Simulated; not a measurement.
Input (RI-MP2/aug-cc-pVTZ):
A basis named .json is the Basis Set Exchange file of that set.

Input:
```yaml
crystal:
  periodic: [false, false, false]
  atoms:
    - {symbol: Ge, position_ang: [0.00000000, 0.00000000, 0.00000000]}
    - {symbol: O, position_ang: [0.00000000, 0.00000000, 1.62404751]}
    - {symbol: O, position_ang: [-0.00000000, -0.00000000, -1.62404751]}
basis:
  gaussian:
    orbitals: aug-cc-pVTZ
    fitting: {mean_field: def2-universal-jkfit, correlation: aug-cc-pVTZ-RIFIT.json}
total_charge: 1
magnetization: {spin_polarized: true, initial_magnetization: 1}
correlation: {method: mp2, electrons: outside_noble_gas}
```

Output:

```
Functional definition: HF
integrals: 0.09 GiB planned
420 factors; integrals over basis functions are off by at most 6.7e-1 eV
403 factors; integrals over basis functions are off by at most 1.3e2 eV
mean field: 0.40 GiB planned
mean field evaluation 1: about -60528.9259 eV, gradient 4.7e1 eV
mean field evaluation 2: about -60531.4478 eV, gradient 4.3e1 eV
mean field evaluation 4: about -60537.9653 eV, gradient 2.7e0 eV
mean field evaluation 8: about -60538.2398 eV, gradient 1.2e-1 eV
mean field evaluation 16: about -60538.2603 eV, gradient 2.9e-6 eV
mean field evaluation 32: about -60538.1568 eV, gradient 2.0e-1 eV
mean field evaluation 64: about -60538.1604 eV, gradient 1.3e-1 eV
mean field evaluation 96: about -60538.2402 eV, gradient 2.5e-6 eV
mean field -60538.26029996 eV, -2224.7400317169 hartree, gradient 2.7e-6 eV, S^2 1.235153; 13 other end points of the search recorded, 0 dependent functions left out
16 core orbitals not correlated
reference -60538.26029996 eV, -2224.7400317169 hartree; 8, 7 occupied and 127, 128 virtual orbitals, 403 factors
second order -13.47329574 eV of doubles, -0.00000000 eV of singles
Total energy: -60551.73359570 eV, -2225.2351662027 hartree
```

The determinant is spin-contaminated: <S^2> is 1.24 against 0.75 for a pure state.
